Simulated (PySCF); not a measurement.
Work out the structure from these simulated measurements.

Formula: C8H15P.

- Rotational structure: rotational constants A, B, C: 3.316, 0.792, 0.696 GHz [GFN2-xTB]
- NMR, other nuclei: isotropic shieldings of nuclei other than C and H, by class: 386 (1 P) ppm [GIAO PBE0/pcSseg-1]
- Dipole: 1.35 D [PBE0/pcSseg-1]
- 13C NMR: chemical shifts (computed TMS as zero) by class: 153.7 (1 C), 134.0 (1 C), 38.3 (1 C), 36.7 (2 C), 34.1 (2 C), 25.6 (1 C) ppm [GIAO PBE0/pcSseg-1]
- 1H NMR: chemical shifts (computed TMS as zero) by class: 6.73 (1 H), 6.11 (1 H), 5.77 (1 H), 1.98 (2 H), 1.90 (2 H), 1.54 (2 H), 1.17 (2 H), 1.10 (1 H), 0.94 (3 H) ppm [GIAO PBE0/pcSseg-1]

The electronic properties come from PySCF, for the isolated species, density fitting. Levels stand in brackets. Isolated species at its GFN2-xTB geometry (one conformer only). GFN2-xTB frequencies show an imaginary mode (50i cm⁻¹), so this geometry is no minimum at that level. NMR values are class means; diastereotopic atoms form classes of their own.

Problem. What is the compound? Reason from the data.

Solution. Numbering: `[CH2:1]=[CH:2][P:3]1[CH2:4][CH2:5][CH:6]([CH3:7])[CH2:8][CH2:9]1`. 8 carbons fall into 6 classes; from least to most shielded: alkene CH carbon [C2] (153.7 ppm), terminal =CH2 carbon [C1] (134.0 ppm), sp3 CH carbon [C6] (38.3 ppm), ring CH2 carbon [C5/C8] (36.7 ppm, 2 C), ring sp3 carbon bound to phosphorus [C4/C9] (34.1 ppm, 2 C, up to 4.3 ppm apart in this geometry), methyl carbon [C7] (25.6 ppm). Hydrogen classes from least to most shielded: 1 H on an alkene CH carbon, C2 (6.73 ppm), 1 H on a terminal =CH2 carbon, C1 (6.11 ppm), 1 H on a terminal =CH2 carbon, C1 (5.77 ppm), 2 H on 2 like atoms (sp3 carbon bound to phosphorus), C4/C9 (1.98 ppm), 2 H on 2 ring CH2 carbons, C5/C8 (1.90 ppm), 2 H on 2 like atoms (sp3 carbon bound to phosphorus), C4/C9 (1.54 ppm), 2 H on 2 ring CH2 carbons, C5/C8 (1.17 ppm), 1 H on an sp3 CH carbon, C6 (1.10 ppm), 3 H on a methyl carbon, C7 (0.94 ppm). The other shieldings belong to: 386 ppm, phosphine phosphorus [P3]. The optimised geometry has point group C1 and is an asymmetric top. Structure: `C=CP1CCC(C)CC1`. Computed isomers that give other values at the same levels: `CC1CP(C2CCC2)C1` (13C chemical shifts (computed TMS as zero) by class: 36.0 (1 C), 34.7 (1 C), 28.7 (2 C), 28.1 (1 C), 25.4 (2 C), 18.9 (1 C) ppm); `CC=[P@]12CC[C@H](CC1)C2` (13C chemical shifts (computed TMS as zero) by class: 35.9 (1 C), 34.7 (1 C), 34.7 (2 C), 26.5 (2 C), 20.8 (1 C), 15.4 (1 C) ppm); `C#CP(CCC)C(C)C` (13C chemical shifts (computed TMS as zero) by class: 100.3 (1 C), 93.1 (1 C), 38.7 (1 C), 37.0 (1 C), 24.4 (1 C), 22.1 (2 C), 18.9 (1 C) ppm). The assignments are read from this structure; whether some other isomer fits the data as well wasn't checked.

Cost: 4 timed runs behind this (PBE0/pcSseg-1 NMR shielding; inputs of 24 atoms) needed 55 s to 2.2 min of wall time each, on one thread of Arm Neoverse N1 or Arm Neoverse V1 (where recorded). Some hosts were shared, so the times are rough.
